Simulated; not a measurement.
Species: sum formula HGeO, net charge -1, singlet state. 
Geometry from a B3LYP-D3(BJ)/def2-TZVP optimisation:
```xyz
3

Ge    -0.3157    -0.1386    -0.2506
O      1.1394     0.3882     0.8804
H      0.9861     1.3297     0.9758
```
Charge -1, spin multiplicity 1.

Basis-set convergence of Hartree-Fock and MP2 correlation energies (hartree) with the program. Valence correlation only, unless marked. No spin-orbit coupling. The frozen core is the preceding noble-gas configuration, with the filled d and f shells of earlier blocks. No relativistic terms.

The restricted Hartree-Fock reference is a minimum among closed-shell solutions but unstable towards spin-unrestricted ones (checked in the largest basis), which strains HF and MP2. The energies are for the closed-shell singlet, which need not be the ground state: a triplet may lie lower.

```json
[
 {"basis": "aug-cc-pVDZ", "functions": "68", "E(HF)": "-2150.75780", "E(corr, MP2)": "-0.29813"},
 {"basis": "aug-cc-pVTZ", "functions": "128", "E(HF)": "-2150.84639", "E(corr, MP2)": "-0.36068"},
 {"basis": "aug-cc-pVQZ", "functions": "219", "E(HF)": "-2150.85454", "E(corr, MP2)": "-0.38323"}
]
```

Extrapolating the two largest sets (X = 3 and 4) as X^-3: E(corr) = (64·(-0.38323) - 27·(-0.36068))/37 = -0.3997 Eh, an estimate of the basis-set limit. The largest set recovers 95.9 % of it, the smallest 74.6 %.
